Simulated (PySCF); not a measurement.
## Spinor energies of Db⁸²⁺ (dubnium, charge +82)

Start: [Ar] 3d5; 3d3/2 filled at m_j = -3/2, -1/2, +1/2, +3/2; 3d5/2 filled at m_j = +5/2. Calculated with PySCF 2.14 in an uncontracted even-tempered set (14 s from 35 bohr⁻², ratio 2.8; 13 p from 45 bohr⁻², ratio 2.8; 8 d from 45 bohr⁻², ratio 2.8; 3 f from 150 bohr⁻², ratio 3): generalised Hartree-Fock with the X2C-1e Hamiltonian and a Gaussian nucleus; one run each with spin-orbit coupling (SO) switched off, then screened by Boettger's factors.

```csv
spinor shell,electrons,"ε, spin-free (eV)","ε, screened SO (eV)",weight of nominal j (screened SO),"rms radius, screened SO (bohr)"
1s1/2,2,-168938.0,-168734.5,1.000,0.0122
2s1/2,2,-38981.6,-38908.9,1.000,0.0497
2p1/2,2,-32159.5,-37964.3,1.000,0.0410
2p3/2,4,-32159.5,-30313.7,1.000,0.0522
3s1/2,2,-14747.4,-14724.7,1.000,0.125
3p1/2,2,-12822.4,-14349.6,1.000,0.117
3d3/2,4,-11644.3,-11837.9,1.000,0.116
3d5/2,1,-11644.3,-11451.3,1.000,0.121
```

Where does 3p3/2 lie, and what is the 3p spin-orbit splitting (screened SO)?

At -12314.0 eV, 2035.6 eV above 3p1/2.

```tsv
quantity	spin-free	screened SO
E (hartree)	-31417.29966	-31653.49553
M_J	5/2	5/2
⟨J²⟩	8.750	8.751
⟨L²⟩	0.000	7.606
⟨S²⟩	8.750	2.748
```

Each row is a mean over spinors that exchange with the open shell spreads, by up to 42.010 eV (3p3/2).

Breit and QED terms are absent; they matter most for the inner s and p1/2 levels.

Densities and radii are taken from the X2C orbitals without a picture-change correction, which distorts them close to the nucleus.

Without spin-orbit coupling the j labels of p, d and f shells carry no meaning; the spin-free column gives the mean over the occupied spinors of each nl shell.

Run times: of two timed runs behind this, the shorter took 6.6 s of wall time and the longer 15 s, on one thread of Arm Neoverse V1. The hosts were shared with other jobs, which can slow a run. Work shared with other runs, such as the integrals, isn't counted.
